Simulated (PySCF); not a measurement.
Species: C2H8BFSi.
SMILES with atom numbers: `[BH2:1][C@H:2]([SiH3:3])[CH2:4][F:5]` (hydrogens: H6, H7 on B1; H8 on C2; H9, H10, H11 on Si3; H12, H13 on C4)

A GFN2-xTB structure was refined with PySCF, PBE0-D3(BJ)/def2-SVP geometry optimisation, gas phase. Its GFN2-xTB values:

```tsv
coordinate	GFN2-xTB
B1–C2	1.529 Å
B1–H6	1.188 Å
C2–Si3	1.926 Å
C2–C4	1.483 Å
C2–H8	1.086 Å
Si3–H9	1.493 Å
Si3–H10	1.450 Å
C4–F5	1.393 Å
C4–H12	1.122 Å
C4–H13	1.094 Å
B1–C2–Si3	103.7°
B1–C2–C4	116.9°
C2–C4–F5	112.9°
Si3–C2–C4	107.5°
B1–C2–C4–F5	166°
```

Task: How do these coordinates change at the PBE0-D3(BJ)/def2-SVP level?

Result: 
```csv
coordinate,PBE0-D3(BJ)/def2-SVP (Å or °),change
Si3–H10,1.488,+0.038
C2–C4,1.509,+0.026
B1–H6,1.213,+0.025
C4–H12,1.103,-0.019
C2–H8,1.102,+0.016
C4–F5,1.382,-0.011
C2–Si3,1.936,+0.010
C4–H13,1.103,+0.009
B1–C2,1.536,+0.007
Si3–H9,1.498,+0.005
B1–C2–Si3,94.2,-9.5
B1–C2–C4,119.6,+2.7
C2–C4–F5,111.1,-1.8
Si3–C2–C4,108.8,+1.3
B1–C2–C4–F5,156,-10
```

The energy falls by 3.1 kcal/mol over 13 energy and gradient evaluations, the largest force component goes from 0.0387 to 4.0e-04 Eh/bohr, and the atoms move by 0.350 Å rms after alignment. The bond that changes most is Si3–H10 (SiH3 silicon to Si–H hydrogen), which lengthens by 0.038 Å. Bonds longer at the end by more than 0.005 Å: 10 of 12; shorter: 2. Among the dihedrals that turn most is C4–C2–Si3–H9, from 177° to 144°. Rotational constants go from 4745, 3207, 2091 to 5109, 3065, 2110 MHz.

The run used 114 basis functions and 79 SCF cycles in all. Hardware: an Arm Neoverse V1 with one thread (shared host). Cost: 60 s of wall time, 0.48 GiB resident at most.

No PBE0-D3(BJ)/def2-SVP frequencies stand behind this structure, so it isn't proved a minimum. One conformer, not necessarily the lowest.
